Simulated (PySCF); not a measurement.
Input of a run (PBE0-D3(BJ)/def2-SVP geometry optimisation, gas phase (PySCF 2.14.0)), started from GFN2-xTB:
```
{"job": {"xc": "PBE0", "basis": "def2-SVP", "d3": "d3bj", "grid": 1, "shake": 0.01, "kind": "geom"}, "charge": -1, "multiplicity": 1}
O      2.781660     1.304880    -0.413250
N      2.256610     0.196500    -0.287250
O      2.947150    -0.823360    -0.311530
C      0.932890     0.081820    -0.118090
C      0.301200    -1.196860     0.026650
C     -1.040600    -1.308030     0.202630
C     -1.911890    -0.172590     0.239370
O     -3.137150    -0.273800     0.388370
C     -1.269250     1.113660     0.099910
C      0.071150     1.220560    -0.077430
H      0.941790    -2.060340     0.022710
H     -1.484620    -2.287700     0.327210
H     -1.925880     1.998320     0.091440
H      0.529780     2.191860    -0.198500
```

Output (energies in Eh, forces in Eh/bohr):
```
step   0  E = -510.50950071  max force = 0.073248
step   1  E = -510.51563440  max force = 0.013272
step   2  E = -510.51529470  max force = 0.009051
step   3  E = -510.51566284  max force = 0.007712
step   4  E = -510.51581047  max force = 0.005585
step   5  E = -510.51586971  max force = 0.001355
step   6  E = -510.51586814  max force = 0.001620
step   7  E = -510.51588548  max force = 0.000185
step   8  E = -510.51588539  max force = 0.000200
optimisation converged
```

Summarise the run.

The energy falls by 0.174 eV over 9 energy and gradient evaluations, the largest force component goes from 0.0732 to 2.0e-04 Eh/bohr, and the atoms move by 0.029 Å rms after alignment. The bond that changes most is N2–C4 (nitro nitrogen to aromatic carbon bearing nitrogen), which lengthens by 0.074 Å. Bonds longer at the end by more than 0.005 Å: 8 of 14; shorter: 3. Among the angles that change most is C5–C4–C10, from 116.3° to 119.3°. The energy rose by more than 1e-6 Eh at steps 2 and 6. The first step brought 96 % of the lowering.

What are the final bond lengths?

O1=N2 1.232 Å, N2–O3 1.232 Å, N2–C4 1.413 Å, C4–C5 1.413 Å, C5–C6 1.371 Å, C6–C7 1.459 Å, C7–O8 1.242 Å, C7–C9 1.458 Å, C9–C10 1.371 Å, C4–C10 1.413 Å, C5–H11 1.092 Å, C6–H12 1.094 Å, C9–H13 1.094 Å, C10–H14 1.092 Å. Numbering counts from 1 in the input's order; the species is `[N+](c1ccc([O-])cc1)([O-])=O` (4-nitrophenolate).

The run used 160 basis functions and 69 SCF cycles in all.

Not checked by PBE0-D3(BJ)/def2-SVP frequencies. The geometry's basis has no diffuse functions, a weakness for an anion.

Conformer computed: `[O:1]=[N+:2]([O-:3])[c:4]1[cH:5][cH:6][c:7]([O-:8])[cH:9][cH:10]1`: O1–N2–C4–C5 -179°.

The PBE0-D3(BJ)/def2-SVP geometry optimisation behind this (14 atoms in its input) took 1.8 min of wall time on one thread of Arm Neoverse V1, with a peak memory of 0.64 GiB. The host was shared, so the time is rough.
